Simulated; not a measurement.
All-electron atom: Rn50+ in [Kr] (the NIST ground configuration).

Calculated with a radial shooting solver on a logarithmic mesh with Libxc functionals: Dirac Kohn-Sham, PBE, spin-unpolarised, spherical densities, point nucleus.

Energy parts (Ry):
| part | energy |
|---|---|
| total | -43610.8416 |
| kinetic | 52441.0822 |
| electron-nucleus | -103863.0366 |
| Hartree | 8448.7531 |
| exchange-correlation | -637.6403 |

Orbitals (lengths in bohr, moments of r in powers of bohr; r(max) is where P^2 peaks; r(90%) holds 90 % of the orbital's charge):
orbital,occ.,eigenvalue (Ry),<r^4>,r(max),<r>,r(90%)
1s1/2,2,-7429.903,2.779e-07,0.009113,0.01503,0.0277
2s1/2,2,-1509.539,0.00003878,0.05360,0.06243,0.0983
2p1/2,2,-1459.694,0.00002262,0.03888,0.05098,0.0856
2p3/2,4,-1257.156,0.00003861,0.04705,0.06037,0.0981
3s1/2,2,-508.3552,0.001309,0.1500,0.1603,0.236
3p1/2,2,-486.4508,0.001117,0.1393,0.1510,0.227
3p3/2,4,-439.0912,0.001619,0.1552,0.1671,0.249
3d3/2,4,-404.7104,0.001021,0.1198,0.1443,0.223
3d5/2,6,-394.6851,0.001138,0.1241,0.1491,0.229
4s1/2,2,-239.5539,0.01900,0.3184,0.3221,0.456
4p1/2,2,-229.9207,0.01851,0.3129,0.3174,0.455
4p3/2,4,-214.2790,0.02432,0.3380,0.3408,0.486

The highest occupied level is 4p3/2 at -2915.4 eV. Summed over all electrons, <r^2> = 1.518 bohr^2, which gives a Langevin (diamagnetic) susceptibility term of -1.2 x 10^-6 cm^3/mol. For comparison, the ionisation energy in NIST's Atomic Spectra Database is 2944 eV (theoretical). In exact Kohn-Sham theory the highest level is minus the ionisation energy, but local and semilocal functionals leave it too shallow, through self-interaction and a potential that decays too fast; potentials with the right tail come closer.

The run behind this needed 0.13 s of wall time on one thread (processor not recorded).
